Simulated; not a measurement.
Values are calculated unless marked as measured or tabulated.
All-electron atom: the radium ion Ra3+ in [Hg] 6p5. Level of theory: scalar-relativistic Kohn-Sham, PBEsol, spin-polarised, spherical densities, finite nucleus; open shells are filled with parallel spins first (spin-orbit coupling, left out, can overturn this in heavy ions); Fermi nuclear charge, rms radius 5.7211 fm (a radial shooting solver on a logarithmic mesh with Libxc functionals).

Normalised radial functions P(r) = r R(r), r in bohr:

```
   r/bohr * 5p down, o 6s down (the largest magnitude, 1.32, reaches the edge; | marks zero, & curves that meet)
 0.002742                             * o
 0.003192                             |*o
 0.003745                             |*o
 0.004395                             |*o
 0.005117                             |*o
 0.006005                             |*o
 0.006991                             | &
 0.008203                             | &
 0.009627                             | o*
  0.01121                             | o*
  0.01315                             |o  *
  0.01531                             o    *
  0.01797                             o     *
  0.02108                            o|      *
  0.02455                           o |      *
  0.02881                          o  |       *
  0.03353                          o  |       *
  0.03935                         o   |      *
  0.04581                          o  |     *
  0.05376                           o |  *
  0.06309                            o*
  0.07345                          *  |o
  0.08619                      *      |  o
   0.1003                   *         |    o
   0.1177                  *          |    o
   0.1382                    *        |   o
   0.1609                        *    | o
   0.1888                           o | *
   0.2198                        o    |       *
   0.2579                      o      |             *
   0.3002                       o     |              *
   0.3523                          o  |           *
   0.4135                             | o*
   0.4813                      *      |      o
   0.5648           *                 |         o
   0.6576    *                        |         o
   0.7717  *                          |    o
   0.9056     *                    o  |
    1.054          *        o         |
    1.237             o  *            |
     1.44          o          *       |
     1.69           o             *   |
    1.983              o             *|
    2.309                  o         *|
     2.71                      o      *
    3.154                          o  *
    3.702                            o*
    4.309                            o*
    5.057                             &
    5.935                             &
    6.909                             &
    8.108                             &
    9.438                             &
    11.08                             &
```

5p down: eigenvalue -184.05 eV, 3 radial nodes at r = 0.0633, 0.182, 0.434 bohr, <r> = 0.825 bohr, 90 % of the charge inside 1.18 bohr. 6s down: eigenvalue -58.074 eV, 5 radial nodes at r = 0.0166, 0.0678, 0.174, 0.387, 0.856 bohr, <r> = 1.64 bohr, 90 % of the charge inside 2.33 bohr.

Run time: the calculation behind this took 0.3 s (wall time) on one thread (processor not recorded).
